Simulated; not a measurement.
Species: Gd III. Configuration: [Xe] 4f(5/2: 6, 7/2: 1) 6s1 (not the ground configuration).

Calculated with a radial shooting solver on a logarithmic mesh with Libxc functionals: Dirac Kohn-Sham, BLYP, spin-unpolarised, spherical densities, finite nucleus; Fermi nuclear charge, rms radius 5.1569 fm.

Energy parts (eV):
| part | energy |
|---|---|
| total | -306929.17 |
| kinetic | 334667.90 |
| electron-nucleus | -752936.13 |
| Hartree | 118147.14 |
| exchange-correlation | -6808.09 |

Orbitals (lengths in bohr, moments of r in powers of bohr; r(90%) holds 90 % of the orbital's charge):
| orbital | occ. | eigenvalue (eV) | r(90%) | <1/r> |
|---|---|---|---|---|
| 1s1/2 | 2 | -50064.15 | 0.0396 | 71.65 |
| 2s1/2 | 2 | -8275.636 | 0.144 | 17.10 |
| 2p1/2 | 2 | -7860.013 | 0.128 | 17.08 |
| 2p3/2 | 4 | -7163.913 | 0.137 | 15.09 |
| 3s1/2 | 2 | -1846.590 | 0.358 | 6.230 |
| 3p1/2 | 2 | -1666.275 | 0.351 | 6.146 |
| 3p3/2 | 4 | -1523.509 | 0.369 | 5.643 |
| 3d3/2 | 4 | -1211.747 | 0.341 | 5.521 |
| 3d5/2 | 6 | -1180.638 | 0.347 | 5.396 |
| 4s1/2 | 2 | -384.5213 | 0.795 | 2.605 |
| 4p1/2 | 2 | -314.3192 | 0.822 | 2.499 |
| 4p3/2 | 4 | -282.5255 | 0.865 | 2.327 |
| 4d3/2 | 4 | -166.8079 | 0.947 | 2.109 |
| 4d5/2 | 6 | -161.0634 | 0.963 | 2.067 |
| 5s1/2 | 2 | -65.7576 | 1.91 | 1.005 |
| 5p1/2 | 2 | -46.2780 | 2.16 | 0.8912 |
| 5p3/2 | 4 | -41.8125 | 2.30 | 0.8317 |
| 4f5/2 | 6 | -25.0997 | 1.46 | 1.535 |
| 4f7/2 | 1 | -24.3426 | 1.48 | 1.517 |
| 6s1/2 | 1 | -16.2583 | 4.74 | 0.3832 |

The highest occupied level is 6s1/2 at -16.258 eV. The electron density at the nucleus is 6.287e+05 e/bohr^3. The density falls to 0.001 e/bohr^3 at r = 4.24 bohr.

The calculation behind this took 0.15 s (wall time) on one thread (processor not recorded).
